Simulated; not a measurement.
Gas-phase electronic energies from the program, PBE0-D4/def2-TZVP geometries. CCSD(T)/CBS adds triple-zeta CCSD(T) − MP2 to the extrapolated MP2 energy (def2 sets, frozen cores). For Ge outer-core shells are correlated without core-valence functions, which leaves a few kJ/mol of doubt a bond. Scalar relativity is left out up to krypton. Each species was taken in one conformer, which may not be the lowest.

Consider the redistribution: `C[S][Ge][Cl]` + `O=C=[N][AlH2]` → `C[S][GeH]` + `O=C=[N][AlH][Cl]`.

`C[S][Ge][Cl]`:

Cartesian coordinates in Å:
```
C -0.073 0.937 0.213
S -0.639 0.085 -1.278
Ge -0.192 -2.087 -1.201
Cl 0.800 -2.284 0.757
H 0.627 1.717 -0.084
H -0.937 1.390 0.698
H 0.414 0.242 0.895
```

`O=C=[N][AlH2]`:

```xyz
6

O     1.222    1.360   -2.246
C     0.730    0.814   -1.341
N     0.225    0.255   -0.412
Al   -0.521   -0.581    0.958
H    -1.027    0.302    2.160
H    -0.628   -2.150    0.882
```

`C[S][GeH]`:

Cartesian coordinates in Å:
```
C -1.072 0.168 -0.307
S 0.489 0.765 0.393
Ge 1.798 -0.987 0.302
H -0.995 -0.881 -0.593
H -1.319 0.766 -1.184
H -1.862 0.284 0.435
H 2.962 -0.115 0.953
```

`O=C=[N][AlH][Cl]`:

Cartesian coordinates in Å:
```
O 2.036 -0.180 2.105
C 1.274 -0.065 1.234
N 0.500 0.062 0.330
Al -0.751 0.136 -0.900
Cl -2.509 -0.931 -0.569
H -0.549 0.977 -2.201
```

| level | ΔE (kJ/mol) |
| --- | --- |
| MP2/def2-TZVPP | -48.7 |
| CCSD(T)/def2-TZVPP | -50.6 |

**Question.** What does CCSD(T)/CBS give? (An estimate is asked.)

**Answer.** The calculation gave: -48.9 kJ/mol. The listed levels differ from it by 0.2, -1.7 kJ/mol.

**Question.** What do rigid-rotor, harmonic-oscillator terms from PBE0-D4/def2-TZVP frequencies (298.15 K, 1 bar) make of the CCSD(T)/CBS value? (An estimate is asked.)

**Answer.** The calculation gave: ΔZPE = +2.6 kJ/mol, ΔH = -47.9 kJ/mol, ΔS = -2 J/(mol·K), ΔG = -47.2 kJ/mol. Modes under 50 cm⁻¹ make the entropy rough.

Largest T1 diagnostic among the species: 0.016.

In def2-TZVPP, CCSD(T) changes the Hartree–Fock value by +5.2 kJ/mol (the triples alone add +2.9 kJ/mol) and MP2 changes it by +7.2 kJ/mol. Leaving LDA and LC-ωPBE aside and taking each functional with its dispersion term where it has one, the values, not all of them listed here, spread over 19.5 kJ/mol, from PBE-QIDH to BLYP-D4. From BLYP to BHLYP (50 % exact exchange), in def2-TZVPP and without D4, ΔE moves by −12.8 kJ/mol.

CCSD(T)/CBS has its own doubt, a few kJ/mol and more with outer-core shells, so smaller differences from it don't rank the levels.

Wall times of runs on species here (6 to 7 atoms): LC-wPBE/def2-TZVPP single point, 1.1 s on 4 threads; BLYP-D4/def2-TZVPP single point (4 runs), 0.85 to 2.5 s each on 2 to 4 threads; PBE0-D4/def2-TZVPP single point (4 runs), 1.2 to 3.9 s each on 2 to 4 threads; PBE0-D4/def2-TZVP relaxation (4 runs), 9 to 40 s each on 2 to 4 threads; CCSD(T)/def2-TZVPP single point (4 runs), 1.9 to 83 s each on 2 to 4 threads, plus one NVIDIA H100 GPU for one of the runs; PBE0-D4/def2-TZVP vibrational analysis (4 runs), 36 s to 2.2 min each on 2 to 4 threads. They ran on AMD EPYC 7R13 or Arm Neoverse V2 (where recorded). Some hosts and some GPUs were shared, and the program was a development build.
